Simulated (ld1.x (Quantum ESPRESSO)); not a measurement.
Pseudopotential generation for Po: TM semilocal, PBEsol, non-relativistic.

Po, norm-conserving Troullier–Martins (semilocal form), made with ld1.x (Quantum ESPRESSO) 7.5 (PBEsol, non-relativistic). Core [Xe] 4f14, reference 5d10 6s2 6p3 (charge +1). Waves: 6s (bound): rc 2.14 bohr; 6p (bound): rc 3.00 bohr; 5d (bound): rc 1.34 bohr. Local part: the d channel. Core correction: none.

Poles of the logarithmic derivatives, all-electron (AE) and pseudo (PS). s: poles at -1.1, 4.2 (AE) and -1.1, 3.6 (PS) Ry. p: poles at -0.2 (AE) and -0.2, 4.0 (PS) Ry. d: poles at -3.4, 1.5 (AE) and -3.4, 1.4 (PS) Ry. Test radius 3.24 bohr.

* Cutoffs needed: 80 Ry and 110 Ry (the cutoffs (Ry, on a coarse ladder) from which the occupation-weighted sum of valence levels, in a spherical-Bessel basis at the reference potential, stays within 10 and 1 mRy of its value at 400 Ry)
* Ghost test: no extra level below or beside the all-electron valence levels (s, p, d tested); the semilocal form is local in each channel, so this says nothing of the separable form that plane-wave codes build from it (spherical-Bessel basis up to 400 Ry, 20 bohr box)
* Largest excitation error: -172 meV (all-electron minus pseudo) for 5d9 6s2 6p5, out of 7 test configurations

Timing: the calculation behind this took 2.7 s (wall time) on one thread (processor not recorded).
